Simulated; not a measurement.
The americium ion Am+, configuration [Rn] 5f5 7s0.5 7p2.5 (fractional occupations, a model configuration). All-electron calculation, scalar-relativistic Kohn-Sham, LDA (Slater exchange, Perdew-Wang correlation), spin-polarised, spherical densities, finite nucleus; open shells are filled with parallel spins first (spin-orbit coupling, left out, can overturn this in heavy ions); Fermi nuclear charge, rms radius 5.9048 fm. Program: a radial shooting solver on a logarithmic mesh with Libxc functionals.

X-ray form factor f0, the Fourier transform of the density (f0(0) = 94):

sin(theta)/lambda (1/angstrom),f0 (electrons)
0.05,92.291
0.1,88.400
0.15,84.067
0.2,79.770
0.25,75.453
0.3,71.198
0.4,63.484
0.5,57.138
0.6,51.865
0.8,43.381
1,36.865
1.25,30.603
1.5,25.621
2,18.532

Cost: the run behind this took 0.35 s on one thread (processor not recorded).
